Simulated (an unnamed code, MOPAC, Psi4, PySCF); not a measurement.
Species: C₃H₆O₂, charge 0, multiplicity 1. SMILES: CCC(=O)O
Geometry: optimised at B3LYP-D3(BJ)/def2-TZVP (unnamed code).

Quantity: vertical ionisation energy to the doublet, in eV. Set-up: 6-31G* and kin with 6d, 5d where marked; 6-311+G** with 5d; no spin-orbit coupling; open shells spin-unrestricted; PM7 with its own dispersion and hydrogen-bond terms; frozen cores in correlated levels; each state is the SCF solution reached for its charge and spin; non-relativistic; dispersion terms only where a functional's name holds one. First-principles rows: single points at B3LYP-D3(BJ) geometries (unnamed code). Semi-empirical rows: differences of heats of formation at the shared geometry for vertical values.

| level | program | vertical ionisation energy to the doublet (eV) |
|---|---|---|
| PM3 | MOPAC | 10.68 |
| PM7 | MOPAC | 10.60 |
| MNDO | MOPAC | 10.73 |
| HF/6-31G* | unnamed code | 9.32 |
| HF/6-311+G** | unnamed code | 9.39 |
| PBE/6-311+G** | unnamed code | 10.36 |
| B3LYP/STO-3G | unnamed code | 7.85 |
| B3LYP/3-21G | unnamed code | 10.27 |
| B3LYP/6-31G* | unnamed code | 10.38 |
| B3LYP/6-311+G** | unnamed code | 10.66 |
| M06-2X/6-31G* (5d) | PySCF | 10.65 |
| wB97X-D/6-31G* | Psi4 | 10.50 |
| MP2/6-311+G** | unnamed code | 11.00 |
| PBE/def2-TZVPD | unnamed code | 10.30 |
| wB97X-V/def2-TZVPD | unnamed code | 10.65 |

No value to compare with is used here. The 13 habitual levels span 7.85 (B3LYP/STO-3G) to 11.00 eV (MP2/6-311+G**); wB97X-V/def2-TZVPD gives 10.65.

The levels are drawn from those run, B3LYP/6-31G* more often than the rest, none by its result; left out are runs that failed, that the program found above a lower state of the same kind, or whose <S^2> lies over 0.5 above the pure value.
